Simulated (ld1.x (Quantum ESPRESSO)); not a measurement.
**Reading a pseudo-wave (Es (Z = 99))**

Columns: radius, all-electron u(r) and pseudo u(r) of the 5f shell (level -34.12 eV) of einsteinium in the configuration [Xe] 4f14 5d10 5f10 6s2 6p6 6d0 7s0 7p0; LDA (PZ), scalar-relativistic, ultrasoft scheme, ld1.x (Quantum ESPRESSO) 7.5.

```tsv
r (bohr)	all-electron	pseudo
0.127	0.3691	-0.0086
0.254	0.4812	-0.1069
0.381	-0.0202	-0.3603
0.508	-0.5475	-0.6667
0.635	-0.8768	-0.8931
0.762	-1.0158	-1.0158
0.889	-1.0297	-1.0297
1.016	-0.9755	-0.9755
1.143	-0.8902	-0.8902
1.270	-0.7947	-0.7947
1.397	-0.7002	-0.7002
1.524	-0.6119	-0.6119
1.651	-0.5319	-0.5319
1.778	-0.4609	-0.4609
1.905	-0.3983	-0.3983
2.032	-0.3436	-0.3436
2.159	-0.2960	-0.2960
2.286	-0.2546	-0.2546
2.413	-0.2188	-0.2188
2.540	-0.1878	-0.1878
2.667	-0.1610	-0.1610
2.794	-0.1378	-0.1378
2.921	-0.1179	-0.1179
3.048	-0.1008	-0.1008
3.175	-0.0860	-0.0860
3.302	-0.0733	-0.0733
```

(1) How many radial nodes do the two functions have?

(2) At about which radius was the pseudo-wave matched?

(3) Is the pseudo-wave norm-conserving?

Results:

(1) The all-electron 5f function has n − l − 1 = 1; the pseudo-wave has 0, since the states of the same l below it are removed with the core.

(2) 0.74 bohr, where the columns begin to agree (steps of 0.13 bohr).

(3) No, it belongs to an ultrasoft set: the norm inside the radius is not constrained, and the difference is carried by the augmentation charge.

The calculation behind this took 2.5 s on one thread (processor not recorded).
